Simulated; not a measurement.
The numbers below are computed, except where a source is named.
All-electron atom: U2+ in [Rn] 5f4. Level of theory: scalar-relativistic Kohn-Sham, SCAN, spin-polarised, spherical densities, finite nucleus; open shells are filled with parallel spins first (spin-orbit coupling, left out, can overturn this in heavy ions); meta-GGA in the generalised Kohn-Sham scheme; Fermi nuclear charge, rms radius 5.8571 fm (a radial shooting solver on a logarithmic mesh with Libxc functionals).

Normalised radial functions P(r) = r R(r), r in bohr:

```
   r/bohr * 6p down, o 5f up (the largest magnitude, 0.846, reaches the edge; | marks zero, & curves that meet)
 0.002058                             &
 0.002767                             &
  0.00372                             o*
 0.004961                             o*
  0.00667                             o*
 0.008968                             o *
  0.01206                             o  *
  0.01621                             o   *
  0.02179                             o    *
   0.0293                             o    *
  0.03908                             o   *
  0.05255                             |o*
  0.07065                          *  | o
  0.09498                       *     |   o
   0.1277                       *     |      o
   0.1717                             *          o
   0.2308                             |       *    o
   0.3079                             |       *  o
   0.4139                          *  | o
   0.5565               *   o         |
   0.7482       o           *         |
    1.006  o                          |        *
    1.352   o                         |                        *
    1.818         o                   |                          *
    2.425                o            |                 *
    3.261                      o      |       *
    4.384                          o  | *
    5.894                            o*
```

6p down: eigenvalue -33.720 eV, 4 radial nodes at r = 0.0595, 0.169, 0.390, 0.890 bohr, <r> = 1.84 bohr, 90 % of the charge inside 2.66 bohr. 5f up: eigenvalue -14.049 eV, 1 radial node at r = 0.439 bohr, <r> = 1.52 bohr, 90 % of the charge inside 2.50 bohr.

Timing: the run behind this took 0.54 s on one thread (processor not recorded).
